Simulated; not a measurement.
Input (PBE0/def2-TZVPD):

Input:
```yaml
crystal:
  periodic: [false, false, false]
  atoms:
    - {symbol: Ge, position_ang: [0.00169602, -0.21390905, 0.00025442]}
    - {symbol: O, position_ang: [0.01459083, -1.84025593, 0.00218880]}
    - {symbol: O, position_ang: [0.80149569, 1.35440922, 0.01824736]}
    - {symbol: O, position_ang: [-0.82287059, 1.34148290, -0.02145385]}
basis:
  gaussian:
    orbitals: def2-TZVPD
hamiltonian:
  xc: {name: PBE0}
total_charge: 1
magnetization: {spin_polarized: true, initial_magnetization: 1}
```

End of the output:

```
integrals: 0.09 GiB planned
978 factors; their error is unknown
mean field: 1.09 GiB planned
mean field evaluation 1: about -62615.5589 eV, gradient 6.9e1 eV
mean field evaluation 2: about -62451.4341 eV, gradient 1.5e2 eV
mean field evaluation 4: about -62630.6395 eV, gradient 1.8e1 eV
mean field evaluation 8: about -62632.2980 eV, gradient 4.1e-1 eV
mean field evaluation 16: about -62632.5463 eV, gradient 4.4e-3 eV
mean field evaluation 32: about -62625.4088 eV, gradient 3.7e1 eV
mean field evaluation 64: about -62632.5164 eV, gradient 1.4e-1 eV
mean field evaluation 96: about -62631.9517 eV, gradient 7.4e0 eV
mean field -62632.54631797 eV, -2301.7036233206 hartree, gradient 9.2e-6 eV, S^2 0.763041; 10 other end points of the search recorded, 0 dependent functions left out
reference -62632.54635319 eV, -2301.7036246149 hartree; 28, 27 occupied and 146, 147 virtual orbitals, 978 factors
Total energy: -62632.54635319 eV, -2301.7036246149 hartree
```

This state (charge 1, doublet) is run at the relaxed geometry of the species with charge 0 and multiplicity 1.
